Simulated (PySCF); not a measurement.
C₂H₈SeSi. Atoms are numbered in the order given.

```xyz
12

Si     0.9279     0.4164     0.0000
C      1.7481    -0.2649    -1.5450
C      1.7481    -0.2649     1.5450
Se    -1.3335    -0.0185     0.0000
H      0.9711     1.9106     0.0000
H      1.6677    -1.3636    -1.5811
H      1.2781     0.1392    -2.4546
H      2.8199    -0.0042    -1.5631
H      1.2781     0.1392     2.4546
H      1.6677    -1.3636     1.5811
H      2.8199    -0.0042     1.5631
H     -1.1297    -1.4772     0.0000
```

The structure is a stationary point at r2SCAN-D4/def2-SVP. The values are those of a single conformer.

All values below come from r2SCAN/def2-TZVP in PySCF.

ESP charges are fitted to the potential on shells at 1.4 to 2.0 van der Waals radii. Atomic charges (e):

```csv
atom,Löwdin,ESP fit,meta-Löwdin,Mulliken,IAO
Si1,0.05,0.70,0.73,0.34,0.86
C2,-0.46,-0.81,-0.61,-0.45,-0.74
C3,-0.46,-0.81,-0.61,-0.45,-0.74
Se4,0.06,-0.34,-0.27,-0.29,-0.27
H5,-0.03,-0.10,-0.11,-0.04,-0.13
H6,0.13,0.21,0.13,0.12,0.16
H7,0.13,0.18,0.14,0.14,0.17
H8,0.13,0.22,0.13,0.12,0.16
H9,0.13,0.18,0.14,0.14,0.17
H10,0.13,0.21,0.13,0.12,0.16
H11,0.13,0.22,0.13,0.12,0.16
H12,0.05,0.14,0.07,0.11,0.06
```

Computed Mayer and Wiberg (Löwdin basis) orders of the bonds:
```json
[
 {"bond": "Si1–C2", "Mayer": "0.98", "Wiberg": "1.22"},
 {"bond": "Si1–C3", "Mayer": "0.98", "Wiberg": "1.22"},
 {"bond": "Si1–Se4", "Mayer": "1.12", "Wiberg": "1.52"},
 {"bond": "Si1–H5", "Mayer": "0.95", "Wiberg": "0.89"},
 {"bond": "C2–H6", "Mayer": "0.95", "Wiberg": "0.90"},
 {"bond": "C2–H7", "Mayer": "0.95", "Wiberg": "0.90"},
 {"bond": "C2–H8", "Mayer": "0.94", "Wiberg": "0.90"},
 {"bond": "C3–H9", "Mayer": "0.95", "Wiberg": "0.90"},
 {"bond": "C3–H10", "Mayer": "0.95", "Wiberg": "0.90"},
 {"bond": "C3–H11", "Mayer": "0.94", "Wiberg": "0.90"},
 {"bond": "Se4–H12", "Mayer": "0.95", "Wiberg": "1.02"}
]
```
